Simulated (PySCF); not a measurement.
Bonds: In1-C2, In1-C6, In1-S10, In1-S14, S10-C11, C11-O12, C11-S14, O12-C13. C2 carries H3, H4, H5; C6 carries H7, H8, H9; C13 carries H15, H16, H17.

Geometry: PBE0-D3(BJ)/def2-SVP; GIAO shifts from PySCF 2.14, gas phase, scalar relativity only through the core potential, averaged over equivalent atoms.

At PBE0/pcSseg-1 (def2-TZVP on In) (228 basis functions, 2.3 min wall time on 1 thread of an AMD EPYC, shared host):
```csv
atoms,δ (ppm)
C11,240.6
C13,60.1
C2/C6,-5.1
H15/H16/H17,3.97
H3/H4/H5/H7/H8/H9,0.25
S10/S14,240.0
O12,266.8
```

Scale: TMS for $^{13}$C (σ = 184.41 ppm) and $^{1}$H (σ = 31.27 ppm); $^{33}$S (σ = 495.66 ppm) vs CS2; H2O for $^{17}$O (σ = 334.56 ppm) (reference shieldings calculated alike).

Task: What do these become at KT2/pcSseg-1 (def2-TZVP on In)?

Result: 
```json
{"atoms": "C11", "δ at KT2/pcSseg-1 (def2-TZVP on In)": "215.1", "change": "-25.5"}
{"atoms": "C13", "δ at KT2/pcSseg-1 (def2-TZVP on In)": "59.5", "change": "-0.6"}
{"atoms": "C2/C6", "δ at KT2/pcSseg-1 (def2-TZVP on In)": "-2.2", "change": "+2.9"}
{"atoms": "H15/H16/H17", "δ at KT2/pcSseg-1 (def2-TZVP on In)": "3.96", "change": "-0.01"}
{"atoms": "H3/H4/H5/H7/H8/H9", "δ at KT2/pcSseg-1 (def2-TZVP on In)": "0.36", "change": "+0.11"}
{"atoms": "S10/S14", "δ at KT2/pcSseg-1 (def2-TZVP on In)": "246.2", "change": "+6.2"}
{"atoms": "O12", "δ at KT2/pcSseg-1 (def2-TZVP on In)": "263.1", "change": "-3.7"}
```

Referencing at the same level of theory: $^{13}$C (183.22 ppm), $^{1}$H (31.18 ppm) vs TMS; $^{33}$S (518.69 ppm) vs CS2; H2O for $^{17}$O (330.66 ppm).

The largest change is at C11 (carbon bonded to O, 2 S). Cost: 228 basis functions, 2.6 min wall time on 1 thread of an AMD EPYC, shared host. The order of the carbon signals is the same at both levels.

In is described by an effective core potential, so it has no shielding of its own here; spin–orbit effects on the atoms bonded to it, which can be large, are absent, and the values of these neighbours are rough. Unscaled 17O shifts of doubly bonded oxygen tend to come out too high, by tens of ppm or more. Experimental scales use liquid or dissolved standards, which lie at an offset from isolated H2O (liquid H2O: subtract about 36 ppm).
